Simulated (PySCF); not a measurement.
Telling isomers of C₅H₁₃NOSi₂ apart by NMR

Non-relativistic Hamiltonian, averaged over atoms made equivalent by symmetry, fast rotation or ring inversion, no solvent, one conformer. PBE0/pcSseg-1 with gauge-including orbitals; GFN2-xTB structure; PySCF 2.14.

Referencing at the same level of theory: TMS for ¹H and ¹³C. Where no couplings were computed, multiplicities follow the n + 1 count of equivalent neighbours, and m marks all less simple cases (inequivalent or close neighbours, rings, F or P nearby). Shifts are as computed. Against solution values, carbons near 30 ppm lie about +3 ppm off and those near 130 ppm about +5 ppm. Of 1211 compounds with measured shifts, 218 miss one by over three times the rms of a fit or turn the order of signals round; such compounds aren't used in these exercises. OH and NH positions are gas-phase values without hydrogen bonding to other molecules.

(1) Tabulate the signals of `C=C[Si@H](NC)C(=C)O[SiH3]`, `N[SiH2][Si@@H]1O[C@@H]2CC[C@H]1C2`, `C#CC[Si](C)(C)O[SiH2]N` and their relative energies.

(2) What is the quickest way to tell C=C[Si@H](NC)C(=C)O[SiH3] from N[SiH2][Si@@H]1O[C@@H]2CC[C@H]1C2?

(3) What is the quickest way to tell C=C[Si@H](NC)C(=C)O[SiH3] from C#CC[Si](C)(C)O[SiH2]N?

(4) What is the quickest way to tell N[SiH2][Si@@H]1O[C@@H]2CC[C@H]1C2 from C#CC[Si](C)(C)O[SiH2]N?

Answers

(1) 
| SMILES | carbon types | δC | δH | E rel. (kcal/mol) |
| --- | --- | --- | --- | --- |
| C=C[Si@H](NC)C(=C)O[SiH3] | 1×C 1×CH 2×CH2 1×CH3 | 169.7, 146.4, 146.0, 106.6, 30.7 | 6.60 (m, 1H), 6.48 (m, 1H), 6.34 (m, 1H), 5.21 (d, 1H), 4.99 (br s, 1H), 4.95 (s, 3H), 4.71 (br s, 1H), 2.77 (s, 3H), 0.62 (br s, 1H) | 53.8 |
| N[SiH2][Si@@H]1O[C@@H]2CC[C@H]1C2 | 2×CH 3×CH2 | 78.8, 39.3, 37.3, 30.7, 26.9 | 5.36 (m, 1H), 5.13 (m, 1H), 4.95 (m, 1H), 4.50 (m, 1H), 1.86 (m, 1H), 1.80 (m, 1H), 1.74 (m, 1H), 1.73 (m, 1H), 1.65 (m, 1H), 1.36 (m, 1H), 1.29 (m, 1H), -0.38 (br s, 2H) | 17.3 |
| C#CC[Si](C)(C)O[SiH2]N | 1×C 1×CH 1×CH2 2×CH3 | 85.8, 72.7, 8.8, 0.3 | 5.17 (s, 2H), 1.90 (d, 2H), 1.18 (t, 1H), 0.29 (s, 6H), 0.28 (br s, 2H) | 0.0 |

Energies are electronic energies at PBE0/pcSseg-1 on these geometries, without zero-point or thermal terms, each for the one conformer computed, which needn't be the lowest.

(2) Both give the same number of carbon signals, but DEPT or the intensities differ. The first has an alkene carbon bearing oxygen (C) at 169.7 ppm, the second an sp3 CH bonded to O at 78.8 ppm. In the proton spectra the most deshielded non-exchanging signals are 6.60 (m, 1H) and 5.36 (m, 1H).

(3) Count the carbon signals: 5 against 4. The first has an alkene carbon bearing oxygen (C) at 169.7 ppm, the second an alkyne carbon (C) at 85.8 ppm. In the proton spectra the most deshielded non-exchanging signals are 6.60 (m, 1H) and 5.17 (s, 2H).

(4) Count the carbon signals: 5 against 4. The first has an sp3 CH bonded to Si at 30.7 ppm, the second an alkyne carbon (C) at 85.8 ppm. Their most deshielded carbons lie at 78.8 and 85.8 ppm.

Run times: 3 timed runs behind this (PBE0/pcSseg-1 NMR shielding; inputs of 22 atoms) took 36 to 88 s of wall time each, on one thread of Arm Neoverse N1 or Arm Neoverse V1 (where recorded). Some hosts were shared with other jobs, which can slow a run.
